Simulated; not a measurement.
One start relaxed at several levels (unnamed code in def2-TZVP with def2 ECPs; the program runs unrestricted): NbN, multiplicity 5.

```xyz
2

Nb    -0.0071    -0.0148    -1.1571
N      0.0071     0.0148     1.1571
```
Charge 0, spin multiplicity 5.

Bonds are judged by distance (1.2 times the sum of covalent radii, 1.32 for bridging hydrogen, 1.5 where pieces are held stiffly; atoms across a flat four-ring of two O, N, S or halogen bridges, and doubly bridged s-block atoms, are not joined).

The multiplicity alone is fixed; the levels may sit in different spatial states.

```
level         first stationary point  lowering from it (kcal/mol)  final structure  point group  N–Nb bonds (Å)  lowest mode (cm⁻¹)  rough cost (core-s, shared machine)
------------  ----------------------  ---------------------------  ---------------  -----------  --------------  ------------------  -----------------------------------
PBE                          minimum                          0.0       same bonds          C∞v           1.818                 870                                   30
r2SCAN                       minimum                          0.0       same bonds          C∞v           1.813                 884                                   60
B3LYP (VWN5)                 minimum                          0.0       same bonds          C∞v           1.811                 889                                   30
PBE0                         minimum                          0.0       same bonds          C∞v           1.797                 912                                   30
```

Spin–orbit coupling is left out, which matters for heavy atoms.
PBE: At this level the state lies 50.8 kcal/mol above the end found at multiplicity 3.
PBE, B3LYP (VWN5): At the end point <S²> = 6.01.
r2SCAN: At this level the state lies 46.5 kcal/mol above the end found at multiplicity 3.
r2SCAN: At the end point <S²> = 6.03.
B3LYP (VWN5): At this level the state lies 48.7 kcal/mol above the end found at multiplicity 3.
PBE0: At this level the state lies 46.9 kcal/mol above the end found at multiplicity 3.
PBE0: At the end point <S²> = 6.02.
